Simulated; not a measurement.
The numbers below are computed, except where a source is named.
Problem. These are the eigenvalues of the occupied orbitals of an atom or ion with whole-number occupations (hartree). Code: a radial shooting solver on a logarithmic mesh with Libxc functionals. Model: Dirac Kohn-Sham, PBE, spin-unpolarised, spherical densities, finite nucleus; Fermi nuclear charge, rms radius of each element as measured or else 0.836 A^(1/3) + 0.57 fm.

1s1/2: -6374.983
2s1/2: -1272.308
2p1/2: -1237.441
2p3/2: -912.8732
3s1/2: -337.0750
3p1/2: -320.2170
3p3/2: -242.4118
3d3/2: -215.9582
3d5/2: -202.0568
4s1/2: -93.99665
4p1/2: -85.85830
4p3/2: -64.02702
4d3/2: -51.30922
4d5/2: -47.64847
4f5/2: -30.91997
4f7/2: -29.86019
5s1/2: -23.24446
5p1/2: -19.69351
5p3/2: -13.64634
5d3/2: -8.46523
5d5/2: -7.59236
6s1/2: -3.78790
6p1/2: -2.59538
5f5/2: -1.62159
6p3/2: -1.48058
5f7/2: -1.45677
7s1/2: -0.27681
6d3/2: -0.22164
6d5/2: -0.15287

Which element is it, and in what charge state? The configuration may be excited. Open shells, if any, fill j = l - 1/2 first.

Solution. Z = 108, hassium, charge 0: Hs in [Rn] 5f14 6d6 7s2. The list shows which subshells hold electrons but not how many an open one holds; the 1s level, -6375 hartree, gives Z - s = 112.9 by -(Z - s)^2/2, which with screening and relativity narrows Z to a few neighbours, and the depths of the outer levels then fix element, charge and occupations together.

Run time: the calculation behind this took 0.28 s (wall time) on one thread (processor not recorded).
